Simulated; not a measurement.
Values are calculated unless marked as measured or tabulated.
Cs2+, configuration [Kr] 4d10 5s2 5p5.

Level of theory: scalar-relativistic Kohn-Sham, SCAN, spin-polarised, spherical densities, finite nucleus; open shells are filled with parallel spins first (spin-orbit coupling, left out, can overturn this in heavy ions); meta-GGA in the generalised Kohn-Sham scheme; Fermi nuclear charge, rms radius 4.8041 fm (a radial shooting solver on a logarithmic mesh with Libxc functionals).

Energy parts (hartree):
| part | energy |
|---|---|
| total | -7787.1185 |
| kinetic | 8204.5326 |
| electron-nucleus | -18809.9402 |
| Hartree | 3010.9076 |
| exchange-correlation | -192.6185 |

Orbitals (lengths in bohr, moments of r in powers of bohr; <r^-3> diverges for s and p1/2):
| orbital | occ. | eigenvalue (hartree) | <r^4> | <r^-3> | <r> |
|---|---|---|---|---|---|
| 1s up | 1 | -1318.400 | 2.249e-06 | - | 0.02611 |
| 1s down | 1 | -1318.398 | 2.249e-06 | - | 0.02611 |
| 2s up | 1 | -208.0252 | 0.0003776 | - | 0.1121 |
| 2s down | 1 | -208.0242 | 0.0003776 | - | 0.1121 |
| 2p up | 3 | -186.5315 | 0.0002748 | 6589 | 0.09821 |
| 2p down | 3 | -186.5296 | 0.0002748 | 6589 | 0.09821 |
| 3s up | 1 | -44.03209 | 0.01572 | - | 0.2983 |
| 3s down | 1 | -44.03071 | 0.01572 | - | 0.2983 |
| 3p up | 3 | -37.05863 | 0.01653 | 1288 | 0.2966 |
| 3p down | 3 | -37.05668 | 0.01653 | 1288 | 0.2966 |
| 3d up | 5 | -26.85395 | 0.01420 | 176.5 | 0.2736 |
| 3d down | 5 | -26.85172 | 0.01420 | 176.5 | 0.2736 |
| 4s up | 1 | -8.91470 | 0.4337 | - | 0.6949 |
| 4s down | 1 | -8.91060 | 0.4336 | - | 0.6951 |
| 4p up | 3 | -6.67177 | 0.5837 | 260.4 | 0.7394 |
| 4p down | 3 | -6.66800 | 0.5824 | 260.2 | 0.7394 |
| 4d up | 5 | -3.40216 | 1.113 | 28.41 | 0.8368 |
| 4d down | 5 | -3.39642 | 1.100 | 28.45 | 0.8355 |
| 5s up | 1 | -1.61643 | 15.99 | - | 1.714 |
| 5s down | 1 | -1.57708 | 16.09 | - | 1.714 |
| 5p up | 3 | -1.08955 | 29.24 | 34.37 | 1.978 |
| 5p down | 2 | -1.05149 | 30.05 | 34.19 | 1.986 |

The highest occupied level is 5p down at -28.612 eV. The density falls to 0.001 e/bohr^3 at r = 3.79 bohr. Spin moment in Bohr magnetons: 1. The spin density at the nucleus is 0.1768 e/bohr^3 (1s -0.1627, 2s 0.0774, 3s 0.2612, 4s 0.8398, 5s -0.8388). Summed over all electrons, <r^2> = 43.50 bohr^2, which gives a Langevin (diamagnetic) susceptibility term of -34.5 x 10^-6 cm^3/mol. For comparison, the ionisation energy in NIST's Atomic Spectra Database is 33.195 eV (semi-empirical). In exact Kohn-Sham theory the highest level is minus the ionisation energy, but local and semilocal functionals leave it too shallow, through self-interaction and a potential that decays too fast; potentials with the right tail come closer. The electron density at the nucleus is 3.063e+05 e/bohr^3 (large components only).

Time and hardware: the calculation behind this took 0.21 s (wall time) on one thread (processor not recorded).
